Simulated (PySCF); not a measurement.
Someone proposes this structure and relaxes it. [GeH2]+ (intended: bonds Ge1–H2, Ge1–H3), all coordinates scaled by 1.25.

```xyz
3

Ge     0.0000     0.0000     0.9760
H     -0.0264    -1.3826    -0.4880
H      0.0264     1.3826    -0.4880
```
Charge +1, spin multiplicity 2.

The numbers are results of PBE-D3(BJ)/def2-SVP, unrestricted, density fitting in PySCF 2.14.0, not measurements.

After 8 energy evaluations the energy has fallen by 38.4 kcal/mol and the intended bonds are there. Against the start: Newly counted as bonds: Ge1–H2 (2.01 → 1.58 Å), Ge1–H3 (2.01 → 1.58 Å). The end point (C2v): minimum.

Final geometry:
```xyz
3

Ge     0.0000     0.0000     0.5218
H     -0.0262    -1.3681    -0.2611
H      0.0262     1.3681    -0.2611
```

At the end point <S²> = 0.75. Bonds are judged by distance (1.2 times the sum of covalent radii, 1.32 for bridging hydrogen, 1.5 where pieces are held stiffly; atoms across a flat four-ring of two O, N, S or halogen bridges, and doubly bridged s-block atoms, are not joined).
